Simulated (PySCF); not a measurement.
**Computed spin Hamiltonian**

C7H9O (doublet state).
SMILES with atom numbers: `[CH3:1][O:2][CH2:3][C:4]1[CH:5]=[CH:6][CH:7]=[CH:8]1` (hydrogens: H9, H10, H11 on C1; H12, H13 on C3; H14 on C5; H15 on C6; H16 on C7; H17 on C8)

Cartesian coordinates in Å at the GFN2-xTB level; atoms count from 1:
```xyz
17
C7H9O angstrom
C      2.0437    1.4511    0.2601
O      2.1363    0.0628    0.0524
C      1.0827   -0.4578   -0.7213
C     -0.2377   -0.5004   -0.0439
C     -0.4806   -0.4906    1.3542
C     -1.8306   -0.5668    1.5441
C     -2.4725   -0.6236    0.2382
C     -1.5008   -0.5877   -0.7118
H      2.0506    1.9928   -0.6946
H      2.9191    1.7335    0.8414
H      1.1345    1.7190    0.8094
H      0.9930    0.0932   -1.6743
H      1.3885   -1.4856   -0.9666
H      0.2817   -0.4438    2.1077
H     -2.3542   -0.5894    2.4819
H     -3.5335   -0.6846    0.0842
H     -1.6272   -0.6100   -1.7777
```

The hyperfine couplings belong to this conformer and change with its torsions.

Method: PySCF, UKS B3LYP, pcH-1 on C H O, non-relativistic, mean-field spin-orbit, GIAO. The structure is a single GFN2-xTB conformer in the gas phase; no vibrational or solvent corrections. Couplings are sensitive to structure, and on GFN2-xTB geometries they can be far from those on DFT ones. No stability test was run, so a lower SCF solution isn't excluded.

* g1, g2, g3: 2.00224, 2.00237, 2.00306
* g_iso: 2.00255
* Form of g: rhombic: the two nearest values differ by 16 % of g3 − g1
* ⟨S²⟩: 0.7644 (exact 0.7500)
* α and β electrons: 30, 29
* HOMO–LUMO gap, α and β orbitals: 7.16, 2.43 eV
* Total energy: -347.32201 Eh
* Basis functions: 290

Isotropic coupling and dipolar principal values T1 to T3, in mT (MHz turned into mT with g_iso):

```tsv
atom	isotope	a_iso	T1	T2	T3	Mulliken spin population
C1	13C	-0.02	-0.03	0.01	0.03	0.00
O2	17O	-0.25	-0.06	0.02	0.03	0.00
C3	13C	-0.72	-0.08	0.00	0.07	-0.04
C4	13C	1.72	-1.69	-1.65	3.34	0.59
C5	13C	-1.02	-0.45	0.21	0.23	-0.13
C6	13C	0.74	-1.04	-0.98	2.01	0.36
C7	13C	0.46	-0.84	-0.79	1.63	0.28
C8	13C	-0.84	-0.20	0.09	0.11	-0.08
H9	1H	-0.01	-0.04	-0.04	0.08	0.00
H10	1H	-0.02	-0.04	-0.03	0.06	0.00
H11	1H	0.05	-0.10	-0.06	0.17	0.00
H12	1H	1.55	-0.12	-0.11	0.23	0.02
H13	1H	3.44	-0.17	-0.04	0.21	0.04
H14	1H	0.13	-0.14	-0.01	0.15	0.00
H15	1H	-0.87	-0.53	-0.07	0.60	-0.02
H16	1H	-0.72	-0.45	-0.08	0.53	-0.01
H17	1H	0.03	-0.13	-0.05	0.19	0.00
```

Largest spin populations (Mulliken): C4 (+0.59), C6 (+0.36), C7 (+0.28) and C5 (-0.13). Three atoms exceed +0.15. The positive populations add up to 1.29 and the negative ones to -0.29, together 2S = 1. The angles at C4 add up to 360.0°, so it is planar.

C4, the radical centre as drawn in `COC[C]1C=CC=C1`, holds a spin population of +0.59 out of 1.

Axes: g2 points within 5° of the C3–C4 bond and g3 points within 3° of the C6–C7 bond.

Under fast tumbling the dipolar parts average out, and these isotropic splittings remain: 2 × 1H (H12/H13, I = 1/2, 3 lines) with 2.50 mT, 2 × 1H (H15/H16, I = 1/2, 3 lines) with 0.79 mT and 2 × 1H (H14/H17, I = 1/2, 3 lines) with 0.08 mT.

Nuclei that the bonding pattern makes equivalent are averaged, as if the motion that swaps them (rotation, inversion, ring flip) were fast. The 1H value of +69.9 MHz is a mean of couplings from 43.5 to 96.4 MHz in this one geometry, not an average over conformers.

The 17O coupling of O2 (-7.1 MHz) shows only in satellite lines or after enrichment, since that isotope makes up about 0.038 % of natural oxygen.

The 13C coupling of C4 (48.1 MHz) shows only in satellite lines or after enrichment, since that isotope makes up about 1.07 % of natural carbon.

The spin density at the nucleus, in bohr⁻³, is negative for C5/C8 (-0.0232), C3 (-0.0180) and H15/H16 (-0.0050), for instance. A restricted open-shell determinant has no negative spin density anywhere; here it arises because α and β orbitals differ (spin polarisation).

The PySCF run behind this (17 atoms in its input) took 77 s of wall time on one thread of Arm Neoverse V1, with a peak memory of 1 GiB. The host was shared, so the time is rough.
